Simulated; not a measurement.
Values are calculated unless marked as measured or tabulated.
All-electron atom: the radium ion Ra+ in [Rn] 7s1. Level of theory: non-relativistic Kohn-Sham, PBEsol, spin-polarised, spherical densities, point nucleus; open shells are filled with parallel spins first (spin-orbit coupling, left out, can overturn this in heavy ions); relativity is left out, which matters for an element this heavy (a radial shooting solver on a logarithmic mesh with Libxc functionals).

Normalised radial functions P(r) = r R(r), r in bohr:

| r | 6s up | 6s down | 6d up |
|---|---|---|---|
| 0.001497 | 0.0364 | 0.0364 | 0.0000 |
| 0.002062 | 0.0475 | 0.0476 | 0.0000 |
| 0.002862 | 0.0612 | 0.0613 | 0.0001 |
| 0.003941 | 0.0759 | 0.0760 | 0.0001 |
| 0.005428 | 0.0900 | 0.0901 | 0.0003 |
| 0.007534 | 0.0994 | 0.0995 | 0.0008 |
| 0.01038 | 0.0969 | 0.0971 | 0.0019 |
| 0.01429 | 0.0740 | 0.0741 | 0.0045 |
| 0.01968 | 0.0227 | 0.0227 | 0.0100 |
| 0.02732 | -0.0571 | -0.0572 | 0.0215 |
| 0.03762 | -0.1357 | -0.1359 | 0.0417 |
| 0.0518 | -0.1589 | -0.1591 | 0.0722 |
| 0.07191 | -0.0639 | -0.0640 | 0.1064 |
| 0.09904 | 0.1225 | 0.1226 | 0.1176 |
| 0.1364 | 0.2288 | 0.2291 | 0.0699 |
| 0.1893 | 0.0541 | 0.0541 | -0.0494 |
| 0.2607 | -0.2611 | -0.2615 | -0.1584 |
| 0.3591 | -0.2513 | -0.2516 | -0.1294 |
| 0.4984 | 0.2126 | 0.2129 | 0.0714 |
| 0.6864 | 0.4743 | 0.4748 | 0.2566 |
| 0.9453 | 0.0396 | 0.0395 | 0.2076 |
| 1.312 | -0.6638 | -0.6647 | -0.0989 |
| 1.807 | -0.8710 | -0.8722 | -0.4375 |
| 2.489 | -0.5653 | -0.5649 | -0.6026 |
| 3.455 | -0.1963 | -0.1933 | -0.5370 |
| 4.758 | -0.0368 | -0.0353 | -0.3485 |
| 6.552 | -0.0030 | -0.0028 | -0.1487 |
| 9.095 | -0.0001 | -0.0001 | -0.0357 |
| 12.53 | 0.0000 | 0.0000 | -0.0042 |

6s up: eigenvalue -33.710 eV, 5 radial nodes at r = 0.0218, 0.0809, 0.200, 0.437, 0.962 bohr, <r> = 1.88 bohr, 90 % of the charge inside 2.67 bohr. 6s down: eigenvalue -33.643 eV, 5 radial nodes at r = 0.0218, 0.0809, 0.200, 0.437, 0.962 bohr, <r> = 1.87 bohr, 90 % of the charge inside 2.66 bohr. 6d up (empty): eigenvalue -7.522 eV, 3 radial nodes at r = 0.168, 0.451, 1.20 bohr, <r> = 3.30 bohr, 90 % of the charge inside 5.02 bohr.

Run time: the run behind this took 0.3 s (wall time) on one thread (processor not recorded).
